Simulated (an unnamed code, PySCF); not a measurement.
1,4-dioxane (C4H8O2) in its twist-boat conformer (D2, no centre of inversion), SMILES C1COCCO1. Atoms are numbered in the order given.

```xyz
14

C     -0.6731     1.1298    -0.3463
C      0.6731     1.1298     0.3463
O      1.4399     0.0000     0.0000
C      0.6731    -1.1298    -0.3463
C     -0.6731    -1.1298     0.3463
O     -1.4399     0.0000     0.0000
H     -1.2463     2.0266    -0.0612
H     -0.5191     1.1738    -1.4431
H      1.2463     2.0266     0.0612
H      0.5191     1.1738     1.4431
H      0.5191    -1.1738    -1.4431
H      1.2463    -2.0266    -0.0612
H     -1.2463    -2.0266     0.0612
H     -0.5191    -1.1738     1.4431
```

Coordinates come from a PBE0-D3(BJ)/def2-SVP optimisation. Only the twist-boat was computed; the molecule's lowest conformer is the chair.

Vertical ionisation energy (IE) and electron affinity (EA) in eV. Rows of orbital energies are one-electron estimates. Where ΔSCF, EOM or ADC give a negative EA the extra electron is unbound and the value depends on the basis.

```csv
level,IE,EA
"−ε(HOMO), −ε(LUMO), ωB97X/def2-TZVP (PySCF)",9.58,-3.28
"−ε(HOMO), −ε(LUMO), PBE/def2-TZVP (PySCF)",5.59,-0.43
"ΔSCF, CAM-B3LYP/def2-SVPD (unnamed code), final states of multiplicity 2 and 2",9.58,-1.83
"ΔSCF, PBE/def2-SVPD (unnamed code), final states of multiplicity 2 and 2",8.75,-1.51
```

Q: What vertical singlet–triplet gap does ΔSCF give with CAM-B3LYP/def2-SVPD (unnamed code) and with PBE/def2-SVPD (unnamed code)? (An estimate is asked for; the answer gives what the named calculation found.)

A: 7.07 and 5.90 eV (triplet above singlet where positive).
